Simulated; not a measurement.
The numbers below are computed, except where a source is named.
Fr XXIX, configuration [Kr] 4d10 4f13 (the NIST ground configuration).

Level of theory: Dirac Kohn-Sham, PBE, spin-unpolarised, spherical densities, point nucleus; open shells are shared between the two j in proportion to 2j + 1 (a radial shooting solver on a logarithmic mesh with Libxc functionals).

Energy parts (Ry):
| part | energy |
|---|---|
| total | -47951.6011 |
| kinetic | 57308.1114 |
| electron-nucleus | -118989.7604 |
| Hartree | 14535.3343 |
| exchange-correlation | -805.2864 |

Orbitals (lengths in bohr, moments of r in powers of bohr; <r^-3> diverges for s and p1/2; r(max) is where P^2 peaks; r(90%) holds 90 % of the orbital's charge):
orbital     occ.  eigenvalue (Ry)    r(max)  <r^-3>      <r^2>  r(90%)  small-component weight
1s1/2          2        -7499.361  0.008939       -  0.0003051  0.0272                1.12e-01
2s1/2          2        -1418.763   0.05272       -   0.004536  0.0968                2.61e-02
2p1/2          2        -1367.675   0.03814       -   0.003161  0.0842                2.62e-02
2p3/2          4        -1153.572   0.04645   28900   0.004333  0.0969                2.26e-02
3s1/2          2        -393.0649    0.1484       -    0.02927   0.235                8.91e-03
3p1/2          2        -369.9752    0.1378       -    0.02644   0.227                8.86e-03
3p3/2          4        -321.2252    0.1544    7024    0.03261   0.251                7.81e-03
3d3/2          4        -284.1184    0.1192    1243    0.02463   0.225                7.70e-03
3d5/2          6        -273.9396    0.1237   986.6    0.02629   0.232                7.43e-03
4s1/2          2        -136.7568    0.3302       -     0.1350   0.495                3.23e-03
4p1/2          2        -126.5037    0.3265       -     0.1352   0.499                3.13e-03
4p3/2          4        -113.7795    0.3585    1858     0.1618   0.544                2.75e-03
4d3/2          4        -97.25641    0.3464   308.1     0.1611   0.553                2.56e-03
4d5/2          6        -94.82891    0.3556   239.4     0.1693   0.566                2.46e-03
4f5/2    5.57143        -73.26062    0.3038   58.68     0.1593   0.569                2.16e-03
4f7/2    7.42857        -72.63027    0.3077   55.47     0.1630   0.575                2.12e-03

The highest occupied level is 4f7/2 at -988.19 eV. The density falls to 0.001 e/bohr^3 at r = 1.21 bohr.

Timing: the run behind this needed 0.12 s of wall time on one thread (processor not recorded).
